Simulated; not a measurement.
Cl$_{2}$Sc (SMILES [Cl][Sc+][Cl]), charge +1, singlet, geometry from GFN2-xTB (such geometries of metal compounds can be far from the true shape) (the multiplicity is a formal guess); the program with HF/6-31G.

This input is right and runs as meant.

Here is a job for the program.
Input:
```yaml
crystal:
  periodic: [false, false, false]
  atoms:
    - {symbol: Sc, position_ang: [0.40621830, -0.00029416, 0.42871085]}
    - {symbol: Cl, position_ang: [1.19503248, 0.37581167, -1.63460469]}
    - {symbol: Cl, position_ang: [-1.69683156, -0.37544829, 1.10502071]}
basis:
  gaussian:
    orbitals: 6-31G
hamiltonian:
  xc: hf
total_charge: 1
```

It converges to -1678.53275 Eh.

Edit:
```diff
 crystal:
-  periodic: [false, false, false]
   atoms:
```

Q: Predict the outcome of the edited job.

A: periodic was left out. The program stops before any SCF cycle: `Error: YAML parse error: error: line 2 column 3: crystal: missing field 'lattice' (a structure is typed as 'lattice' and 'atoms', a molecule's as 'atoms' in Å alone, or read from a run's directory, 'checkpoint')`.

Edit:
```diff
   atoms:
-    - {symbol: Sc, position_ang: [0.40621830, -0.00029416, 0.42871085]}
+    - {symbol: Sc, position: [0.40621830, -0.00029416, 0.42871085]}
```

Q: What does the program do after this edit?

A: position was typed without its unit. The program stops before any SCF cycle: `Error: invalid value for 'crystal.atoms': an atom of a molecule in open space has symbol and position_ang alone`.

Edit:
Input:
```diff
-    - {symbol: Cl, position_ang: [-1.69683156, -0.37544829, 1.10502071]}
+    - {symbol: Cl, position_ang: [-0.22469666, -0.11284040, 0.63160381]}
 basis:
```

Q: What does the program do after this edit?

A: Two atoms were placed far too close. The run ends without an error, but with the wrong result: -1662.88831 Eh against -1678.53275 Eh for the correct input (15.64 Eh).
